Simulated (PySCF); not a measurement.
FH₇Si₃, SMILES [SiH]([SiH3])([SiH3])F. Atoms are numbered in the order given.

```xyz
11

Si    -0.4300     0.5157     0.0000
F      0.4211     1.9163     0.0000
Si     0.1017    -0.6960    -1.9376
Si     0.1017    -0.6960     1.9376
H     -1.8845     0.8666     0.0000
H     -0.2080     0.0877    -3.1716
H     -0.7102    -1.9532    -1.9357
H      1.5520    -1.0571    -1.9318
H     -0.2080     0.0877     3.1716
H     -0.7102    -1.9532     1.9357
H      1.5520    -1.0571     1.9318
```
Charge 0, spin multiplicity 1.

Coordinates come from a PBE0-D3(BJ)/def2-SVP optimisation. The structure was generated by enumeration, and PubChem lists no compound with its InChIKey, so it may never have been made.

All values below come from PBE/def2-TZVP in PySCF.

ESP charges are fitted to the potential on shells at 1.4 to 2.0 van der Waals radii. Atomic charges (e):

```csv
atom,ESP fit,IAO,Löwdin,Mulliken,meta-Löwdin
Si1,0.40,0.66,-0.04,0.39,0.59
F2,-0.24,-0.52,-0.01,-0.29,-0.48
Si3,-0.02,0.23,0.10,-0.02,0.15
Si4,-0.02,0.23,0.10,-0.02,0.15
H5,-0.08,-0.11,-0.02,-0.04,-0.08
H6,0.00,-0.08,-0.02,0.00,-0.05
H7,-0.02,-0.08,-0.02,-0.01,-0.05
H8,0.00,-0.08,-0.02,0.00,-0.05
H9,0.00,-0.08,-0.02,0.00,-0.05
H10,-0.02,-0.08,-0.02,-0.01,-0.05
H11,0.00,-0.08,-0.02,0.00,-0.05
```

Computed Mayer and Wiberg (Löwdin basis) orders of the bonds:
| bond | Mayer | Wiberg |
|---|---|---|
| Si1–F2 | 1.09 | 1.70 |
| Si1–Si3 | 0.94 | 1.15 |
| Si1–Si4 | 0.94 | 1.15 |
| Si1–H5 | 0.88 | 0.90 |
| Si3–H6 | 0.94 | 0.96 |
| Si3–H7 | 0.93 | 0.95 |
| Si3–H8 | 0.94 | 0.96 |
| Si4–H9 | 0.94 | 0.96 |
| Si4–H10 | 0.93 | 0.95 |
| Si4–H11 | 0.94 | 0.96 |
